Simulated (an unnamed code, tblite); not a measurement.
Cost and result up the ladder for AlMe2(OAc) (C4H9AlO2) (16 atoms). Total charge 0; singlet. Geometry: PBE-D4/def2-SVP.

```xyz
16

Al    0.4274   -0.7322    0.0343
C    -0.6691   -2.3318    0.3180
H    -1.7470   -2.0920    0.4287
H    -0.3580   -2.8838    1.2306
H    -0.5751   -3.0435   -0.5302
C     2.3766   -0.6860   -0.1614
H     2.7528    0.3311   -0.3972
H     2.7252   -1.3639   -0.9695
H     2.8834   -1.0166    0.7707
O    -0.2436    0.8055    1.0420
C    -0.6852    1.2725   -0.0715
C    -1.4461    2.5610   -0.1342
O    -0.4679    0.5672   -1.1241
H    -1.1219    3.2403    0.6744
H    -2.5233    2.3403    0.0158
H    -1.3282    3.0317   -1.1265
```

The unnamed code on 4 threads of Arm Neoverse V2 on a shared host; xTB runs through tblite. Times are rough, summed over both states, and most runs start from the orbitals of an earlier one. PBE0-D4/def2-TZVP serves as the yardstick here, not as an exact answer. The other state is a doublet.

The xTB rows come from tblite. B3LYP takes the VWN-RPA correlation. HOMO above LUMO, or a gap near zero within one spin, warns that the state may not be the lowest or that an electron is smeared out.

Run but left out: HF/def2-SVP, MP2/def2-SVP, CCSD/def2-SVP, CCSD(T)/def2-SVP (flagged by the program: other roots).

Raw xTB energies of ions are shifted by several eV.

| level | functions | wall time | vertical IE (eV) | difference from PBE0-D4/def2-TZVP (eV) | remarks |
| --- | --- | --- | --- | --- | --- |
| GFN2-xTB | 42 | – | 12.91 | 3.37 | – |
| GFN1-xTB | 51 | – | 13.99 | 4.45 | – |
| PBE-D4/def2-TZVP (with forces) | 277 | 11 s | 9.28 | -0.26 | gap within one spin near zero (+1 doublet) |
| PBE0-D4/def2-TZVP | 277 | 15 s | 9.53 | 0.00 | – |
| B3LYP-D4/def2-TZVP | 277 | 16 s | 9.56 | 0.03 | – |
